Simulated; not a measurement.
A set of 12 reactions (ligand exchange), with CCSD(T)/CBS values in kJ/mol:

```csv
reaction,ΔE
`[CH3][AlH][Cl]` + HCl → `[Cl][AlH][Cl]` + CH₄,-165.8
`N[SiH](Cl)[GeH3]` + NH₃ → `N[SiH](N)[GeH3]` + HCl,53.4
`[AlH2][SiH3]` + `CC(C)S` → `CC(C)S[SiH3]` + `[AlH3]`,-49.5
`[Cl][SnH2][Cl]` + NH₃ → `[NH2][SnH2][Cl]` + HCl,85.7
`[Cl][Ga]([Cl])[Cl]` + `CNC` → `C[N](C)[Ga]([Cl])[Cl]` + HCl,52.5
`C[N](C)[Sn][OH]` + HCl → `[OH][Sn][Cl]` + `CNC`,-86.5
`F[SiH](F)[SiH](Cl)Cl` + `[OH][GeH3]` → `F[SiH](F)[O][GeH3]` + `Cl[SiH2]Cl`,-166.3
`[F][SnH2][AsH2]` + CH₃OH → `C[O][SnH2][F]` + `[AsH3]`,32.6
`NB(N)CO` + HCl → `NB(N)Cl` + CH₃OH,-89.3
`O[SiH2][SiH2]S` + CH₃SH → `CS[SiH2][SiH2]S` + H₂O,14.5
`[NH2][GeH2][B](O)O` + `O[Si](Cl)(Cl)Cl` → `OB(O)O[Si](Cl)(Cl)Cl` + `[NH2][GeH3]`,-136.5
`[CH3][SbH][CH2]N` + H₂S → `[CH3][SbH][SH]` + CH₃NH₂,-73.8
```

Gas-phase electronic energies from the program, PBE0-D4/def2-TZVP geometries. CCSD(T)/CBS is the MP2 limit (def2-TZVPP, def2-QZVPP) plus CCSD(T) − MP2 in def2-TZVPP, frozen cores. This one scheme is used for every species. Functionals use def2-TZVPP. B3LYP here is the variant with VWN-RPA as its local correlation; programs differ in this. def2 core potentials past Kr. For As, Ga, Ge, Sb, Sn outer-core shells are correlated without core-valence functions, which leaves a few kJ/mol of doubt a bond. Scalar relativity is left out up to krypton. Each species was taken in one conformer, which may not be the lowest.

Question: Give the mean, mean absolute and largest difference (level minus CCSD(T)/CBS, kJ/mol) for: PBE-D4, r2SCAN-D4, PBE0-D4, B3LYP-D4, ωB97M-V, B2PLYP, PBE, PBE0, B3LYP, HF/def2-TZVPP, MP2/def2-TZVPP, CCSD/def2-TZVPP, MP2/CBS(def2), CCSD/CBS(def2). (Best estimate.)

Answer: the program gave:
```tsv
level	mean	mean absolute	largest
PBE-D4	6.3	8.0	32.6
r2SCAN-D4	1.1	3.8	10.8
PBE0-D4	3.7	6.8	19.5
B3LYP-D4	0.8	3.5	7.7
ωB97M-V	0.3	3.6	11.3
B2PLYP	0.2	4.4	14.6
PBE	7.3	9.1	30.4
PBE0	4.6	8.5	17.8
B3LYP	2.4	7.4	21.5
HF/def2-TZVPP	-5.2	19.5	36.8
MP2/def2-TZVPP	-1.9	3.9	-9.3
CCSD/def2-TZVPP	0.0	4.4	11.8
MP2/CBS(def2)	-2.3	4.1	-12.9
CCSD/CBS(def2)	-0.5	2.8	-6.2
```

The largest T1 diagnostic in the set is 0.017, for `C[N](C)[Sn][OH]` (customary mark 0.02).

CCSD(T)/CBS is a level of theory with its own doubt, and the functionals carry their triple-zeta basis error, so these figures describe this set and don't rank the functionals.

Wall-clock times of runs on species here (2 to 15 atoms): PBE-D4/def2-TZVPP single point (40 runs), 0.2 to 7 s each on 2 to 4 threads, plus one NVIDIA H100 GPU for 2 of the runs; B3LYP-D4/def2-TZVPP single point (40 runs), 0.25 to 16 s each on 2 to 4 threads, plus one NVIDIA H100 GPU for 2 of the runs; PBE0-D4/def2-TZVP relaxation (40 runs), 0.6 s to 2.5 min each on 2 to 4 threads, plus one NVIDIA H100 GPU for 2 of the runs; PBE0-D4/def2-TZVP vibrational analysis (33 runs), 0.8 s to 4.2 min each on 2 to 4 threads. They ran on various AMD EPYC, Arm Neoverse and Intel Xeon processors (where recorded). Some hosts and some GPUs were shared, and the program was a development build.
